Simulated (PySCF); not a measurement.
## Spin states and ions at one geometry of PtH2(CO)2

PySCF 2.14.0, RKS BP86, Pt def2-SVP with ECP60, H def2-SVP, C def2-SVP, O def2-SVP; non-relativistic Hamiltonian with scalar-relativistic core potentials where named; density fitting; no spin-orbit coupling; singlets restricted, open shells unrestricted. The geometry is relaxed for charge 0, singlet, vacuum:

```xyz
7

Pt    0.1623    0.1623    0.0000
H     1.7699    0.3475    0.0000
H     0.3475    1.7699    0.0000
C    -1.7884    0.4144    0.0000
O    -2.9115    0.6693    0.0000
C     0.4144   -1.7884    0.0000
O     0.6693   -2.9115    0.0000
```

Energies count from the relaxed state; an electron taken off or put on is at rest in vacuum. Charges and spins are Mulliken's.

Problem. Order these states by energy, lowest first.
A. charge 0, singlet, vacuum
B. charge -1, doublet, vacuum
C. charge +1, doublet, vacuum
D. charge 0, quintet, vacuum
E. charge 0, triplet, vacuum

Solution. B (-0.70 eV), A (0.00 eV), E (3.86 eV), D (9.85 eV), C (10.20 eV).

Problem. How do charge and spin on the first atom follow?

Solution. 
| state | spin squared | charge on Pt1 (e) | spin on Pt1 (e) | dipole about the centre of mass (D) |
| --- | --- | --- | --- | --- |
| charge 0, singlet, vacuum | 0.00 | 0.05 | 0.00 | 1.52 |
| charge 0, triplet, vacuum | 2.00 | 0.14 | 1.16 | 0.60 |
| charge 0, quintet, vacuum | 6.00 | 0.20 | 1.73 | 1.80 |
| charge +1, doublet, vacuum | 0.75 | 0.47 | 0.71 | 0.75 |
| charge -1, doublet, vacuum | 0.75 | -0.50 | 0.41 | 0.53 |

With an electron taken off (doublet) the charges change, summed by element, by Pt +0.42 e, H +0.31 e, C +0.04 e, O +0.23 e. The vertical ionisation energy is 10.20 eV, against −ε(HOMO) = 6.88 eV of the relaxed state. The level lies 3.3 eV too high, as is usual for semilocal functionals and global hybrids, which keep a self-interaction error.

With an electron put on (doublet) the charges change, summed by element, by Pt -0.54 e, H -0.06 e, C -0.17 e, O -0.22 e. The vertical electron affinity is 0.70 eV, against −ε(LUMO) = 3.31 eV of the relaxed state. The basis has no diffuse functions, which an added electron needs. The added electron's level lies above zero.

Open shells may have lower solutions than those found.

Time and hardware: 6 timed runs behind this (inputs of 7 atoms) needed 2.9 to 32 s of wall time each (median 4.2 s), on 2 threads of Arm Neoverse V1. The hosts were shared with other jobs.
